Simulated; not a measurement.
C2H8SSi2 (`C[SiH]1[SiH2]CS1`), relaxed with RKS PBE-D4/def2-SVP from a rough embedded geometry. The force threshold is 0.03 eV/Å; the program also tests the step.

Charge 0, multiplicity 1.

Start:

```xyz
13

C    -0.768   -1.453    1.052
Si   -1.005    0.196    0.486
Si   -0.015    0.658   -1.424
C     1.559    0.943   -0.317
S     0.567    1.502    1.184
H    -1.401   -2.217    0.582
H     0.288   -1.840    0.927
H    -0.934   -1.557    2.162
H    -2.317    0.768    0.710
H    -0.417    1.945   -2.128
H     0.133   -0.455   -2.435
H     2.261    1.617   -0.707
H     2.050   -0.107   -0.093
```

| step | energy (eV) | largest force (eV/Å) | largest move (Å) |
| --- | --- | --- | --- |
| 1 | -28769.4596 | 3.871 | 0.000 |
| 2 | -28769.9952 | 1.467 | 0.194 |
| 3 | -28770.0862 | 0.346 | 0.155 |
| 4 (rejected) | -28769.9853 | 0.753 | 0.200 |
| 5 | -28770.1028 | 0.070 | 0.080 |
| 6 | -28770.1061 | 0.074 | 0.058 |
| 7 | -28770.1081 | 0.081 | 0.066 |
| 8 | -28770.1092 | 0.044 | 0.052 |
| 9 | -28770.1097 | 0.017 | 0.027 |

End:

```xyz
13

C    -0.940   -1.631    1.188
Si   -0.930    0.139    0.526
Si    0.118    0.598   -1.517
C     1.626    1.077   -0.423
S     0.765    1.361    1.212
H    -1.763   -2.211    0.721
H     0.019   -2.143    0.974
H    -1.098   -1.631    2.286
H    -2.254    0.786    0.847
H    -0.449    1.827   -2.179
H     0.378   -0.440   -2.584
H     2.152    2.004   -0.727
H     2.376    0.265   -0.323
```

Run time 12 s (4 threads of an Intel Xeon 6975P-C on a shared host); peak host memory 0.19 GiB.
